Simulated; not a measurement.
Reactions of `CC(C)(C)[NH][InH2]`.

Calculated with an electronic-structure code (gas phase, PBE0-D4/def2-TZVP geometries, no zero-point term in ΔE). CBS: MP2 limit from def2 TZ/QZ plus the TZ coupled-cluster correction, frozen cores. This one scheme is used for every species. def2 core potentials past Kr. For As, In outer-core shells are correlated without core-valence functions, which leaves a few kJ/mol of doubt a bond. Scalar relativity is left out up to krypton. One conformer a species, not always the lowest.

Problem. Order these by ΔE at CCSD(T)/CBS, lowest first. (Best estimate.)
A. `CC(C)(C)[NH][InH2]` + `O=CO` → `CC(C)(C)OC=O` + `[NH2][InH2]`
B. `CC(C)(C)[NH][InH2]` + `OBF` → `FB[O][InH2]` + `CC(C)(C)N`
C. `CC(C)(C)[NH][InH2]` + `[AsH3]` → `[AsH2][InH2]` + `CC(C)(C)N`
D. `CC(C)(C)[NH][InH2]` + `B[SiH2]CN` → `B[SiH2][CH2][InH2]` + `CC(C)(C)NN`
E. `CC(C)(C)[NH][InH2]` + H₂ → `CC(C)C` + `[NH2][InH2]`
F. `CC(C)(C)[NH][InH2]` + `CCO` → `CC[O][InH2]` + `CC(C)(C)N`

Solution. E (-16.8 kcal/mol), C (-11.4 kcal/mol), B (-9.2 kcal/mol), F (-2.3 kcal/mol), A (+0.8 kcal/mol), D (+22.9 kcal/mol).

Largest T1 diagnostic: 0.016, for `O=CO`.

Wall times of runs on species here: PBE0-D4/def2-TZVP vibrational analysis (12 runs), 0.15 s to 5.3 min each. They ran on 2 to 4 threads of various AMD EPYC, Arm Neoverse and Intel Xeon processors (where recorded). Some shared hosts; development build.
